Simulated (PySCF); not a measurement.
# Nuclear quadrupole coupling in `CC(C)O[SiH2]O`

Species: C3H10O2Si.
Geometry (GFN2-xTB, Å), atoms numbered from 1 in this order:
```xyz
16
C3H10O2Si angstrom
C     -1.4639   -1.3133   -0.2272
C     -0.6660   -0.1091    0.2659
C     -1.2494    1.1997   -0.2591
O      0.6591   -0.2528   -0.1713
Si     2.0194    0.3160    0.5044
O      3.1987   -0.1518   -0.5005
H     -1.4586   -1.3383   -1.3142
H     -2.4903   -1.2528    0.1238
H     -1.0158   -2.2314    0.1446
H     -0.6818   -0.0910    1.3652
H     -0.6684    2.0387    0.1145
H     -1.2112    1.2074   -1.3455
H     -2.2813    1.3094    0.0626
H      2.0768    1.7742    0.5567
H      2.2088   -0.2797    1.8288
H      3.0162   -0.8163   -1.1601
```

Field gradients from the PBE0/pcSseg-1 density (PySCF, non-relativistic), principal values in atomic units, ordered |Vxx| ≤ |Vyy| ≤ |Vzz|:

```json
{"atom": "O4", "Vxx": "-0.4576", "Vyy": "-1.1850", "Vzz": "1.6426"}
{"atom": "O6", "Vxx": "-0.4199", "Vyy": "-1.1418", "Vzz": "1.5617"}
```

Q: Find the asymmetry η = (Vxx − Vyy)/Vzz and the couplings χ = eQV/h (234.96 MHz × Q in barn × V in au), with Q(17O) = −0.0256 b.

A: 
| atom | environment | nucleus | η | χzz (MHz) | χxx (MHz) | χyy (MHz) |
| --- | --- | --- | --- | --- | --- | --- |
| O4 | silyl ether oxygen | 17O | 0.44 | -9.88 | 2.75 | 7.13 |
| O6 | silanol oxygen | 17O | 0.46 | -9.39 | 2.53 | 6.87 |

The tensor is traceless: Vxx + Vyy + Vzz = 0.

Q: What is Vzz at O4 in SI units (1 au = 9.71736 × 10²¹ V/m²)?

A: 1.6426 au = 15.962 × 10²¹ V/m².

Were the hydrogens deuterons (Q(2H) = 0.00286 b), χzz would run from 105 kHz (H15) to 344 kHz (H16).

The structure is a single GFN2-xTB conformer in the gas phase; no vibrational or solvent corrections. GFN2-xTB bond lengths can be off by several hundredths of an ångström, more for odd bonds, and the gradients follow them. With so small a basis the couplings can be 20 % off.

Timing: the PBE0/pcSseg-1 NMR shielding run behind this (16 atoms in its input) took 35 s (wall time) on one thread of Arm Neoverse N1, with a peak memory of 0.83 GiB. The host was shared, so the time is rough.
